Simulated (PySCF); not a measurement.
A calculated (UHF, PySCF 2.14, cc-pVDZ-X2C, scalar relativity by spin-free X2C-1e) atom or ion has these occupied shells.

```tsv
shell	electrons	orbital energy (eV)	rms radius, mean of both spins (bohr)
1s α	1	-119350.4	0.0150
1s β	1	-119350.4	0.0150
2s α	1	-22603.1	0.0608
2s β	1	-22603.0	0.0608
2p α	3	-18887.0	0.0576
2p β	3	-18886.9	0.0576
3s α	1	-5832.3	0.155
3s β	1	-5831.6	0.155
3p α	3	-4785.7	0.160
3p β	3	-4784.8	0.160
3d α	5	-3815.7	0.148
3d β	5	-3814.8	0.148
4s α	1	-1560.1	0.334
4s β	1	-1559.6	0.334
4p α	3	-1211.2	0.359
4p β	3	-1210.8	0.359
4d α	5	-839.68	0.376
4d β	5	-839.17	0.376
4f α	7	-455.75	0.375
4f β	7	-454.54	0.375
5s α	1	-382.64	0.695
5s β	1	-379.86	0.695
5p α	3	-271.49	0.779
5p β	3	-267.59	0.779
5d α	5	-145.40	0.922
5d β	5	-139.13	0.922
6s α	1	-84.474	1.55
6s β	1	-80.822	1.55
6p α	3	-53.852	1.85
6p β	3	-51.035	1.85
5f α	4	-34.800	1.44
```

Name the element and its charge.

Np³⁺ (neptunium, charge +3), in [Rn] 5f4, one real determinant.
